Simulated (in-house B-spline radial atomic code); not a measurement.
Ionisation energies along the 68-electron series, configuration [Xe] 4f14, as differences of self-consistent energies. Dirac energy differences include first-order Breit, QED and recoil terms. NIST's values go from ground level to ground level; the uncertainty of those that are theory runs from under 0.1 % in few-electron ions to several per cent in heavy many-electron ones. Computed with an all-electron radial atomic-structure program (B-spline basis): Dirac-Hartree-Fock, average of the configuration, finite nuclei.

```json
{"ion": "Os8+", "configuration after": "[Kr] 4d10 4f14 5s2 5p5", "ionisation energy (eV)": "171.5", "IE/(q+1)² (eV)": "2.1171", "Breit and QED recoil part (eV)": "-0.19132", "tabulated value (eV)": "168.7", "tabulated kind": "semi-empirical", "computed minus tabulated (eV)": "2.8"}
{"ion": "Ir9+", "configuration after": "[Kr] 4d10 4f14 5s2 5p5", "ionisation energy (eV)": "197.2", "IE/(q+1)² (eV)": "1.972", "Breit and QED recoil part (eV)": "-0.21811", "tabulated value (eV)": "194.8", "tabulated kind": "semi-empirical", "computed minus tabulated (eV)": "2.4"}
{"ion": "Pt10+", "configuration after": "[Kr] 4d10 4f14 5s2 5p5", "ionisation energy (eV)": "224.2", "IE/(q+1)² (eV)": "1.8533", "Breit and QED recoil part (eV)": "-0.24718", "tabulated value (eV)": "220.4", "tabulated kind": "semi-empirical", "computed minus tabulated (eV)": "3.8"}
{"ion": "Au11+", "configuration after": "[Kr] 4d10 4f14 5s2 5p5", "ionisation energy (eV)": "252.6", "IE/(q+1)² (eV)": "1.7543", "Breit and QED recoil part (eV)": "-0.27857", "tabulated value (eV)": "248", "tabulated kind": "semi-empirical", "computed minus tabulated (eV)": "4.6"}
{"ion": "Hg12+", "configuration after": "[Kr] 4d10 4f14 5s2 5p5", "ionisation energy (eV)": "?", "IE/(q+1)² (eV)": "?", "Breit and QED recoil part (eV)": "?", "tabulated value (eV)": "?", "tabulated kind": "semi-empirical", "computed minus tabulated (eV)": "?"}
{"ion": "Tl13+", "configuration after": "[Kr] 4d10 4f14 5s2 5p5", "ionisation energy (eV)": "?", "IE/(q+1)² (eV)": "?", "Breit and QED recoil part (eV)": "?", "tabulated value (eV)": "?", "tabulated kind": "semi-empirical", "computed minus tabulated (eV)": "?"}
{"ion": "Pb14+", "configuration after": "[Kr] 4d10 4f14 5s2 5p5", "ionisation energy (eV)": "345.6", "IE/(q+1)² (eV)": "1.5359", "Breit and QED recoil part (eV)": "-0.38715", "tabulated value (eV)": "338.1", "tabulated kind": "semi-empirical", "computed minus tabulated (eV)": "7.5"}
{"ion": "Bi15+", "configuration after": "[Kr] 4d10 4f14 5s2 5p5", "ionisation energy (eV)": "379.2", "IE/(q+1)² (eV)": "1.4811", "Breit and QED recoil part (eV)": "-0.42836", "tabulated value (eV)": "370.2", "tabulated kind": "semi-empirical", "computed minus tabulated (eV)": "9.0"}
{"ion": "Po16+", "configuration after": "[Kr] 4d10 4f14 5s2 5p5", "ionisation energy (eV)": "?", "IE/(q+1)² (eV)": "?", "Breit and QED recoil part (eV)": "?", "tabulated value (eV)": "?", "tabulated kind": "tabulated theory", "computed minus tabulated (eV)": "?"}
{"ion": "At17+", "configuration after": "[Kr] 4d10 4f14 5s2 5p5", "ionisation energy (eV)": "450.2", "IE/(q+1)² (eV)": "1.3895", "Breit and QED recoil part (eV)": "-0.51874", "tabulated value (eV)": "452", "tabulated kind": "tabulated theory", "computed minus tabulated (eV)": "-1.8"}
```

Q: Fill in the row of Hg12+.

A: ionisation energy (eV): 282.3; IE/(q+1)² (eV): 1.6705; Breit and QED recoil part (eV): -0.31233; tabulated value (eV): 276.9; computed minus tabulated (eV): 5.4.

Q: Fill in the row of Tl13+.

A: ionisation energy (eV): 313.3; IE/(q+1)² (eV): 1.5985; Breit and QED recoil part (eV): -0.3485; tabulated value (eV): 306.9; computed minus tabulated (eV): 6.4.

Q: Fill in the row of Po16+.

A: ionisation energy (eV): 414.0; IE/(q+1)² (eV): 1.4326; Breit and QED recoil part (eV): -0.4722; tabulated value (eV): 416; computed minus tabulated (eV): -2.0.

Where a p, d or f electron is removed, the computed value is a mean over both j, so part of the spin-orbit splitting enters the gap to the tabulated one, beside averaging over terms, missing correlation and the tabulated value's own uncertainty.

Cost: 20 timed runs behind this needed 0.81 to 2.3 s of wall time each (median 1.4 s), on one thread (processor not recorded).
